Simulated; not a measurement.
Program: an electronic-structure code.

Input file:

```yaml
crystal:
  lattice:
    - [0.0, 5.43, 5.43]
    - [5.43, 0.0, 5.43]
    - [5.43, 5.43, 0.0]
  atoms:
    - { symbol: Si, position: [-0.00194029, -0.02447941, -0.00113075] }
    - { symbol: Si, position: [0.13646583, 0.09310339, 0.12646466] }
    - { symbol: Si, position: [0.00283206, 0.00315652, 0.50458963] }
    - { symbol: Si, position: [0.12642887, 0.11563438, 0.63566111] }
    - { symbol: Si, position: [0.00349608, 0.47854875, -0.00408616] }
    - { symbol: Si, position: [0.13364034, 0.61690267, 0.12534989] }
    - { symbol: Si, position: [-0.00024996, 0.50783477, 0.50072592] }
    - { symbol: Si, position: [0.1373627, 0.61278402, 0.62489385] }
    - { symbol: Si, position: [0.49284441, -0.00865489, 0.00819986] }
    - { symbol: Si, position: [0.61970835, 0.14593006, 0.10040127] }
    - { symbol: Si, position: [0.49776135, 0.00683643, 0.49116147] }
    - { symbol: Si, position: [0.64620604, 0.11881234, 0.60994129] }
    - { symbol: Si, position: [0.5083842, 0.51238876, -0.01321513] }
    - { symbol: Si, position: [0.62277588, 0.62763614, 0.14209211] }
    - { symbol: Si, position: [0.50829008, 0.5135245, 0.4935086] }
    - { symbol: Si, position: [0.63829458, 0.62461619, 0.62867465] }
    - { symbol: B, position: [0.80367307, 0.77039293, 0.61990025], spin: 1.0 }
magnetization:
  spin_polarized: true
basis:
  ecutwfc: 420.0
kpoints:
  mp_grid: { grid: [2, 2, 2] }
hamiltonian:
  xc: pbe
  pseudopotentials: { kind: paw, paw: { folder: soft_1 } }
scf:
  occupations: { method: fermi_dirac, width: 0.02 }
  lower_state_search: "off"
  max_iter: 70
md:
  timestep: 1
  n_steps: 25
  ensemble: nve
  temperature: 1680.0
  initial_velocities: maxwell_boltzmann
  seed: 894927
  temperature_schedule: [{ n_steps: 10, end_temperature: 100.0 }]
```

Launched with:

```bash
$ dft run input.yaml --threads 1 --pin off --max-ram 3072MiB --backend cpu --events-out ev --progress --plain --runs-dir out
```

Q: What does the program answer?

A: The program refused the input.

```
Error: invalid value for `md.temperature_schedule`: only applies to ensemble: nvt_langevin, nvt_nose_hoover or npt_langevin, whose set-point it moves — drop it or switch ensemble
```

Run time: the PBE dynamics run behind this (17 atoms in its input) lasted 0.05 s of wall time on one thread of Arm Neoverse V1, with a peak memory of 0.056 GiB. The host was shared with other jobs. The program was a development build.
